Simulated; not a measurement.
Question: Species: the einsteinium ion Es+. Configuration: [Rn] 5f11 7d1 (not the ground configuration). All-electron calculation, scalar-relativistic Kohn-Sham, r2SCAN, spin-polarised, spherical densities, finite nucleus; open shells are filled with parallel spins first (spin-orbit coupling, left out, can overturn this in heavy ions); meta-GGA in the generalised Kohn-Sham scheme; Fermi nuclear charge, rms radius 5.85 fm (estimated from 0.836 A^(1/3) + 0.57 fm). Program: a radial shooting solver on a logarithmic mesh with Libxc functionals. Some entries of the table are withheld. Estimate them.

orbital,occ.,eigenvalue (hartree),r(max) (bohr)
1s down,1,-5113.537,0.007063
1s up,1,-5113.537,0.007063
2s up,1,-985.7987,0.04295
2s down,1,-985.7986,0.04295
2p up,3,-796.0608,0.03756
2p down,3,-796.0605,0.03756
3s up,1,-255.4939,0.1222
3s down,1,-255.4723,0.1222
3p up,3,-203.5556,0.1268
3p down,3,-203.5326,0.1268
3d up,5,-163.3576,0.1042
3d down,5,-163.3399,0.1042
4s up,1,-68.37178,0.2712
4s down,1,-68.36202,0.2712
4p up,3,-51.40901,0.2933
4p down,3,-51.40328,0.2933
4d up,5,-36.01825,0.2958
4d down,5,-36.01071,0.2959
4f up,7,-20.38258,0.2540
4f down,7,-20.36517,0.2541
5s up,1,-15.96936,0.5548
5s down,1,-15.91161,0.5542
5p up,3,-10.59303,0.6198
5p down,3,-10.51312,0.6188
5d up,5,-5.35021,0.6910
5d down,5,-5.25574,0.6897
6s up,1,(1),1.166
6s down,1,(2),1.170
6p up,3,-1.33643,1.417
6p down,3,-1.29047,1.426
5f up,7,-0.58585,0.8450
5f down,4,-0.50006,0.8463
7d up,1,-0.12496,7.367

Answer: 
(1) 6s up eigenvalue (hartree): -2.59450
(2) 6s down eigenvalue (hartree): -2.52279

Run time: the run behind this took 0.43 s of wall time on one thread (processor not recorded).
